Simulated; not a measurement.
Stepwise reaction of `BB[SiH2]C` with hydrogen, as a gas-phase model of exchange steps in deposition or etching. ΔE in kJ/mol.

Computed with an electronic-structure code on PBE0-D4/def2-TZVP structures; ΔE is electronic, products minus reactants. CCSD(T)/CBS adds triple-zeta CCSD(T) − MP2 to the extrapolated MP2 energy (def2 sets, frozen cores). This one scheme is used for every species. Functionals use def2-TZVPP. B3LYP here is the variant with VWN-RPA as its local correlation; programs differ in this. Each species was taken in one conformer, which may not be the lowest.

```
step                             reaction  PBE-D4  B3LYP-D4  ωB97M-V  CCSD(T)/CBS
   1  `BB[SiH2]C` + H₂ → `B[SiH2]C` + BH₃    28.9       8.3      3.9          1.1
   2    `B[SiH2]C` + H₂ → `C[SiH3]` + BH₃   -26.2     -40.9    -42.9        -39.5
```

(1) By hand: ΔE of the 2 steps together at CCSD(T)/CBS.

Answers

(1) (1.1) + (-39.5) = -38.4 kJ/mol, or -19.2 kJ/mol a step.

In ΔE each step is lower than the one before. PBE-D4 differs from CCSD(T)/CBS by 13.3 to 27.8 kJ/mol a step. Isolated molecules leave out the surface, adducts and barriers. Largest T1 diagnostic: 0.013.

Wall times of runs on species here (2 to 12 atoms): PBE0-D4/def2-TZVPP single point (5 runs), 0.05 to 4.3 s each; PBE0-D4/def2-TZVP vibrational analysis (5 runs), 0.15 s to 3.5 min each. They ran on 2 to 4 threads of Arm Neoverse V1 or Arm Neoverse V2 (where recorded). Some hosts were shared, so the times are rough. The program was a development build.
